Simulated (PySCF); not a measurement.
Identify the unknown among the candidates.

All candidates are C5H7NOSi.

| technique | computed result |
| --- | --- |
| Rotational structure | rotational constants A, B, C: 4.810, 1.151, 0.939 GHz [PBE0-D3(BJ)/def2-SVP] |
| NMR, other nuclei | isotropic shieldings of nuclei other than C and H, by class: -42 (1 N), 196 (1 O), 390 (1 Si) ppm [GIAO PBE0/pcSseg-1] |
| Dipole | 1.82 D [PBE0/def2-SVPD] |
| UV, first state | lowest singlet excitation: 5.15 eV (241 nm, f = 0.062) [TDDFT PBE0/def2-SVPD] |
| Polarisability | 94.5 au [PBE0/def2-SVPD] |
| 1H NMR | chemical shifts (computed TMS as zero) by class: 8.27 (1 H), 7.72 (1 H), 6.89 (1 H), 6.88 (1 H), 4.96 (3 H) ppm [GIAO PBE0/pcSseg-1] |
| 13C NMR | chemical shifts (computed TMS as zero) by class: 168.2 (1 C), 153.2 (1 C), 145.2 (1 C), 121.2 (1 C), 115.6 (1 C) ppm [GIAO PBE0/pcSseg-1] |
| UV, strongest line | among the 10 lowest singlet transitions: S9 at 7.22 eV (172 nm, f = 0.581) [TDDFT PBE0/def2-SVPD] |

Gas-phase values; electronic properties from PySCF, density fitting. Levels stand in brackets. Isolated species at its PBE0-D3(BJ)/def2-SVP geometry (one conformer only). NMR values are class means; diastereotopic atoms form classes of their own.

Question: Which candidate is it?
A. `[SiH3]Oc1ccncc1`
B. `[H]/N=C\[SiH2]c1ccco1`
C. `O=CNC1=C[SiH2]C=C1`
D. `O=C=N[SiH]1CC=CC1`
E. `[SiH3]Oc1ccccn1`

Answer: E. It is `[SiH3]Oc1ccccn1`. Numbering: `[SiH3:1][O:2][c:3]1[cH:4][cH:5][cH:6][cH:7][n:8]1`. Its formula, C5H7NOSi, gives 4 degrees of unsaturation: 1 ring and 3 π bonds in the structure found (Kekulé form). 5 carbons fall into 5 classes; from least to most shielded: aromatic carbon bearing oxygen [C3] (168.2 ppm), aromatic CH next to a ring nitrogen [C7] (153.2 ppm), aromatic CH carbon [C5] (145.2 ppm), aromatic CH carbon [C6] (121.2 ppm), aromatic CH carbon [C4] (115.6 ppm). Hydrogen classes from least to most shielded: 1 H on an aromatic CH next to a ring nitrogen, C7 (8.27 ppm), 1 H on an aromatic CH carbon, C5 (7.72 ppm), 1 H on an aromatic CH carbon, C4 (6.89 ppm), 1 H on an aromatic CH carbon, C6 (6.88 ppm), 3 H on an oxygen-bound silicon, Si1 (4.96 ppm). The other shieldings belong to: -42 ppm, pyridine-type nitrogen [N8]; 196 ppm, silyl ether oxygen [O2]; 390 ppm, oxygen-bound silicon [Si1]. S1 is mainly HOMO→LUMO (weight 0.89); the largest Löwdin shares of the orbital it empties are 0.20 on an aromatic CH carbon, 0.18 on the silyl ether oxygen, 0.16 on an aromatic CH carbon and 0.14 on the aromatic CH next to a ring nitrogen, of the orbital it fills 0.23 on an aromatic CH carbon, 0.19 on the pyridine-type nitrogen, 0.17 on the aromatic CH next to a ring nitrogen and 0.17 on an aromatic CH carbon. The optimised geometry has point group Cs and is an asymmetric top.

The others, at the same levels:
- `O=CNC1=C[SiH2]C=C1` fails: its computed lowest singlet excitation is 4.09 eV (303 nm, f = 0.028) (against 5.15 eV), strongest line among the 10 lowest singlet transitions is S6 at 5.93 eV (209 nm, f = 0.511) (against S9 at 7.22 eV) and static isotropic polarisability is 96.9 au (against 94.5 au).
- `O=C=N[SiH]1CC=CC1` fails: it has 3 carbon classes against 5; its computed 13C shifts are 140.0 (2 C), 127.1 (1 C), 20.9 (2 C) ppm, 1H shifts are 6.12 (2 H), 5.19 (1 H), 1.64 (2 H), 1.60 (2 H) ppm and rotational constant A is 3.672 GHz (against 4.810 GHz).
- `[SiH3]Oc1ccncc1` fails: it has 3 carbon classes against 5; its computed 13C shifts are 168.2 (1 C), 157.3 (2 C), 116.9 (2 C) ppm, 1H shifts are 8.62 (2 H), 6.70 (2 H), 5.06 (3 H) ppm and rotational constant A is 5.095 GHz (against 4.810 GHz).
- `[H]/N=C\[SiH2]c1ccco1` fails: its computed 13C shifts are 189.5 (1 C), 154.7 (1 C), 151.3 (1 C), 132.4 (1 C), 116.4 (1 C) ppm, 1H shifts are 13.01 (1 H), 9.17 (1 H), 7.91 (1 H), 7.13 (1 H), 6.67 (1 H), 4.74 (2 H) ppm and rotational constant A is 3.519 GHz (against 4.810 GHz).

Each candidate is one conformer, not necessarily the lowest. Dipoles, sizes and rotational constants follow the conformer. The torsions of the flexible species, by atom-mapped SMILES:
- `[SiH3:1][O:2][c:3]1[cH:4][cH:5][cH:6][cH:7][n:8]1`: Si1–O2–C3–C4 180°
- `[O:1]=[CH:2][NH:3][C:4]1=[CH:5][SiH2:6][CH:7]=[CH:8]1`: O1–C2–N3–C4 0°, C2–N3–C4–C5 1°
- `[SiH3:1][O:2][c:3]1[cH:4][cH:5][n:6][cH:7][cH:8]1`: Si1–O2–C3–C4 178°
- `[H]/[N:1]=[CH:2]\[SiH2:3][c:4]1[cH:5][cH:6][cH:7][o:8]1`: N1–C2–Si3–C4 -8°, C2–Si3–C4–C5 -124°

The conformers of `O=C=N[SiH]1CC=CC1` aren't listed.

Wall times with 15 atoms in the input: PBE0/pcSseg-1 NMR shielding (4 runs), 17 to 39 s each; PBE0-D3(BJ)/def2-SVP geometry optimisation (4 runs), 55 s to 2.5 min each; TDDFT PBE0/def2-SVPD (2 runs), 94 s to 3.7 min each. They ran on one thread of Arm Neoverse N1 or Intel Xeon at 2.7 GHz (where recorded). This isn't a like-for-like benchmark. Some hosts were shared with other jobs.
